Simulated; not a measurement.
Input (HF/def2-TZVP):

Input:
```yaml
crystal:
  periodic: [false, false, false]
  atoms:
    - {symbol: Zn, position_ang: [-0.00000000, -0.00000000, -1.19207630]}
    - {symbol: Br, position_ang: [0.00000000, 0.00000000, 1.02177969]}
basis:
  gaussian:
    orbitals: def2-TZVP
hamiltonian:
  xc: {name: HF}
total_charge: 1
relax: {f_tol: 0.003, max_steps: 100}
```

End of the output:

```
mean field -118368.64336913 eV, -4349.9674106675 hartree, gradient 2.7e-5 eV, S^2 0.000000; 0 other end points of the search recorded, 0 dependent functions left out
the calculation of the forces begins
reference -118368.64336913 eV, -4349.9674106675 hartree; 32, 32 occupied and 64, 64 virtual orbitals, 781 factors
relax step   2: F+E_penalty+E_count = -118368.64336913 eV  Δ(F+E_penalty+E_count) = -3.466e-6 eV  max|allowed force component| = 6.792e-4 eV/Å  Δτ_max = 0.0003 Å  (46 SCF iters, accepted)
integrals: 0.03 GiB planned
781 factors; integrals over basis functions are off by at most 2.4e-4 eV
mean field: 0.29 GiB planned
mean field evaluation 32: about -118368.6434 eV, gradient 2.3e-5 eV
mean field -118368.64336913 eV, -4349.9674106675 hartree, gradient 2.7e-5 eV, S^2 0.000000; 1 other end points of the search recorded, 0 dependent functions left out
the calculation of the forces begins
reference -118368.64336913 eV, -4349.9674106675 hartree; 32, 32 occupied and 64, 64 virtual orbitals, 781 factors
Total energy: -118368.64336913 eV, -4349.9674106675 hartree
Atom 0 at     0.000000     0.000000    -1.192385 Å, force     0.000000     0.000000    -0.000679 eV/Å
Atom 1 at    -0.000000    -0.000000     1.022089 Å, force    -0.000000    -0.000000     0.000679 eV/Å
Dipole moment:    -0.000000    -0.000000    -1.711847 e Å
```
